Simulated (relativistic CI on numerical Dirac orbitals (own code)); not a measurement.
# What each ingredient does to the levels of Fl²⁺

Base calculation: Dirac-Coulomb-Breit CI, KLI orbitals optimised for each configuration, model QED (radiative potential, 1s self-energy scaled to tabulated hydrogen-like ionisation energies up to Z = 110 and extrapolated), valence Slater integrals scaled by 0.85, P86 correlation energy added to each configuration.

Configurations in the expansion (outside the closed core [Rn] 5f14): 6d¹⁰7s², 6d¹⁰7s7p, 6d¹⁰7s7d, 6d⁹7s²7p, 6d⁹7s²6f, 6d¹⁰7s8s, 6d¹⁰7s8p, 6d⁹7s²8s, 6d¹⁰7s6f, 6d¹⁰7s9s, 6d¹⁰7p², 6d⁹7p³, 6d⁹6f7p², 6d¹⁰7d², 6d⁹7p7d², 6d⁹6f7d². Double excitations out of closed p, d and f shells are left out; levels of such configurations are missing from the list, as are those of other unlisted configurations, and high levels can miss mixing partners. These lack a partner that the ground configuration has and come out too high: 6d⁹7s²8s.

The lowest level and the first level of each name with at least 55 % of one term (blank where a level has no safe partner in the second run):

```tsv
Level	Base (cm⁻¹)	Shift (cm⁻¹)
6d¹⁰7s² ¹S0	0.0	0.0
6d¹⁰7s7p ³P°0	64315.4	+1235.3
6d¹⁰7s7p ³P°1	71182.6	+706.1
6d⁹7s²7p ³P°2	82424.3	+1234.3
6d⁹7s²7p ³F°2	114720.2	+935.9
6d¹⁰7s7p ³P°2	118282.5	+262.6
6d⁹7s²7p ³F°4	135512.4	-198.6
6d⁹7s²7p ³D°3	140745.3	-832.0
6d⁹7s²7p ¹P°1	145663.1	-1709.0
6d⁹7s²7p ³P°0	165568.2	-114.7
6d¹⁰7p² ³P0	167212.5	-898.1
6d¹⁰7s8s ³S1	172367.9	-328.9
6d¹⁰7s8s ¹S0	176185.7	-778.6
6d¹⁰7s7d ¹D2	188423.7	-240.2
```

For a near-neutral ion this model can misplace configurations by up to about 10,000 cm⁻¹ (more where the count of f electrons changes) and terms by 10 to 25 % of their spread. Rates follow the energies as ν³ (E1, M1) or ν⁵ (E2), so they and the lifetimes can be off by large factors. The fine structure of a lone outer electron comes out too small, for d and f at times inverted, and misplaced configurations move strength between like terms.

Q: One thing was changed in a second run, which moved the levels as shown. Which?
A. QED terms removed
B. Slater integrals left unscaled
C. configuration mixing switched off
D. valence Slater integrals scaled by 0.75
E. Breit term removed

A: D. Valence Slater integrals scaled by 0.75. Scaling acts on the splittings between terms and on the mixing, and leaves the fine structure of pure LS terms nearly alone; in jj coupling it moves the levels of one term differently.

LS names give the leading component of a level, which can be under half, so a name can repeat, a term be missing and a line seem to break the LS rules.

Two timed runs behind this took 2.9 s of wall time each, on one thread of Arm Neoverse V2. The hosts were shared, so the times are rough.
